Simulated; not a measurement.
Kinetic energies: the exact non-interacting value of the Kohn-Sham orbitals and orbital-free approximations, as 100 (|E| - |E exact|)/|E exact|, negative where the magnitude is too small. Species: Ra [Rn] 7s2; Ag [Kr] 4d10 5s1. Method: non-relativistic Kohn-Sham, exchange-only PBE, spin-polarised, spherical densities, point nucleus; computed with a radial shooting solver on a logarithmic mesh with Libxc functionals. Every spin shell is full or empty, so the densities are truly spherical. Functionals are evaluated on that one density, not self-consistently.

functional            Ra       Ag
exact (hartree)  23092.7  5197.11
Thomas-Fermi       -4.46    -5.39
von Weizsacker    -65.72   -57.59
TF + vW           +29.82   +37.02
TF + vW/9          -0.65    -0.68
TF + vW/5          +2.39    +3.09
LC94               +0.04    +0.07
revAPBEK           +0.19    +0.32
Perdew 92          -0.64    -0.67
Thakkar            -0.79    -0.54
Pearson            -0.79    -0.93
LKT               +15.36   +19.65
DePristo-Kress     -0.19    -0.08
Ernzerhof          -0.45    -0.39

Of two timed runs behind this, the shorter took 0.32 s of wall time and the longer 0.41 s, on one thread (processor not recorded).
